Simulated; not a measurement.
Fl, configuration [Rn] 5f14 6d10 7s2 7p1.5 7d0.5 (fractional occupations, a model configuration).

Method: scalar-relativistic Kohn-Sham, TASK exchange with Perdew-Wang LDA correlation, spin-polarised, spherical densities, finite nucleus; open shells are filled with parallel spins first (spin-orbit coupling, left out, can overturn this in heavy ions); meta-GGA in the generalised Kohn-Sham scheme; Fermi nuclear charge, rms radius 6.1 fm (estimated from 0.836 A^(1/3) + 0.57 fm); computed with a radial shooting solver on a logarithmic mesh with Libxc functionals.

Energy parts (hartree):
part                        energy
total                  -49236.0902
kinetic                 66252.0375
electron-nucleus      -132185.2769
Hartree                 17397.3604
exchange-correlation     -700.2112

Orbitals (lengths in bohr, moments of r in powers of bohr; <r^-3> diverges for s and p1/2; r(max) is where P^2 peaks):
| orbital | occ. | eigenvalue (hartree) | <r^-3> | <1/r> | r(max) |
|---|---|---|---|---|---|
| 1s up | 1 | -7425.988 | - | 196.4 | 0.005008 |
| 1s down | 1 | -7425.987 | - | 196.4 | 0.005008 |
| 2s down | 1 | -1527.769 | - | 46.36 | 0.03307 |
| 2s up | 1 | -1527.769 | - | 46.36 | 0.03307 |
| 2p up | 3 | -1132.371 | 126700 | 32.16 | 0.03107 |
| 2p down | 3 | -1132.371 | 126700 | 32.16 | 0.03107 |
| 3s up | 1 | -412.3174 | - | 16.42 | 0.09616 |
| 3s down | 1 | -412.3173 | - | 16.42 | 0.09616 |
| 3p up | 3 | -306.9633 | 33670 | 12.60 | 0.1054 |
| 3p down | 3 | -306.9631 | 33670 | 12.60 | 0.1054 |
| 3d up | 5 | -245.2644 | 2865 | 11.28 | 0.08760 |
| 3d down | 5 | -245.2643 | 2865 | 11.28 | 0.08760 |
| 4s up | 1 | -119.4162 | - | 7.164 | 0.2134 |
| 4s down | 1 | -119.4160 | - | 7.164 | 0.2134 |
| 4p up | 3 | -85.27029 | 9884 | 5.747 | 0.2406 |
| 4p down | 3 | -85.27003 | 9884 | 5.747 | 0.2407 |
| 4d up | 5 | -61.74340 | 795.7 | 5.125 | 0.2436 |
| 4d down | 5 | -61.74313 | 795.8 | 5.125 | 0.2436 |
| 4f up | 7 | -40.21071 | 186.2 | 4.754 | 0.2049 |
| 4f down | 7 | -40.21045 | 186.2 | 4.754 | 0.2049 |
| 5s up | 1 | -31.83395 | - | 3.395 | 0.4249 |
| 5s down | 1 | -31.83332 | - | 3.395 | 0.4249 |
| 5p up | 3 | -20.40596 | 2859 | 2.748 | 0.4894 |
| 5p down | 3 | -20.40540 | 2859 | 2.748 | 0.4894 |
| 5d up | 5 | -11.73380 | 205.1 | 2.351 | 0.5375 |
| 5d down | 5 | -11.73305 | 205.1 | 2.351 | 0.5375 |
| 6s up | 1 | -6.26889 | - | 1.564 | 0.8359 |
| 6s down | 1 | -6.26735 | - | 1.564 | 0.8359 |
| 5f up | 7 | -3.79731 | 36.04 | 1.927 | 0.5880 |
| 5f down | 7 | -3.79639 | 36.04 | 1.927 | 0.5879 |
| 6p down | 3 | -3.07508 | 606.3 | 1.196 | 1.017 |
| 6p up | 3 | -3.07415 | 607.2 | 1.197 | 1.017 |
| 6d up | 5 | -0.76569 | 27.04 | 0.8418 | 1.292 |
| 6d down | 5 | -0.75917 | 27.71 | 0.8528 | 1.290 |
| 7s up | 1 | -0.73395 | - | 0.5936 | 1.888 |
| 7s down | 1 | -0.69446 | - | 0.6224 | 1.856 |
| 7p up | 1.5 | -0.21574 | 56.62 | 0.3899 | 2.718 |
| 7d up | 0.5 | -0.00975 | 0.003767 | 0.05333 | 21.75 |

The highest occupied level is 7d up at -0.265 eV. The density falls to 0.001 e/bohr^3 at r = 4.51 bohr. Spin moment in Bohr magnetons: 2.

The calculation behind this needed 0.91 s (wall time) on one thread (processor not recorded).
